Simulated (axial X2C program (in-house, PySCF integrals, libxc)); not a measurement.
# Worked dissociation energy of NhH⁺: PBE0, scalar-relativistic

All values were computed with an in-house all-electron X2C program for linear molecules (integrals from PySCF). Spin-free means the one-electron spin-free X2C Hamiltonian. Basis: Nh dyall-cv3z [14s16p11d8f1g], H dyall-v3z [6s2p1d] (cores contracted in-house); Gaussian nuclei, density fitting, unrestricted open shells. Masses: Nh 286 u (mass number), H 1.008 u.

Molecular state: M_S = 1/2, Λ = 0 (beyond evenly filled blocks: σα).

* E(Nh+) (2M_S = 0, M_L = 0): -48184.321607 hartree
* E(H) (2M_S = 1, M_L = 0): -0.501324 hartree
* E(NhH⁺) at Re: -48184.825682 hartree
* ωe: 274.7 cm⁻¹
* ωexe: 30.2 cm⁻¹

(1) Work out De and D0.

One determinant describes the state; a PBE0 search over occupations chose it and may have missed a lower one. Dissociation energies refer to the lowest single-determinant-based atoms at the same level and basis. Spin–orbit coupling changes these values markedly for this molecule (Re by over 0.02 Å or De by over 0.25 eV), so the spin-free numbers are a model.

The levels of this run spread widely (ωe from 275 to 344 cm⁻¹), so these constants depend on the method.

Each atomic determinant is the lowest at this level and need not be a pure term. Totals compare only within one Hamiltonian and basis.

Answers

(1) De = -48184.321607 + (-0.501324) − (-48184.825682) = 0.00275 hartree = 0.075 eV. The zero-point energy is ωe/2 − ωexe/4 = 130 cm⁻¹ = 0.016 eV, so D0 = 0.059 eV.

Cost: the calculation behind this (2 atoms in its input) took 6.2 s of wall time on one thread of Arm Neoverse V1. The host was shared, so the time is rough.
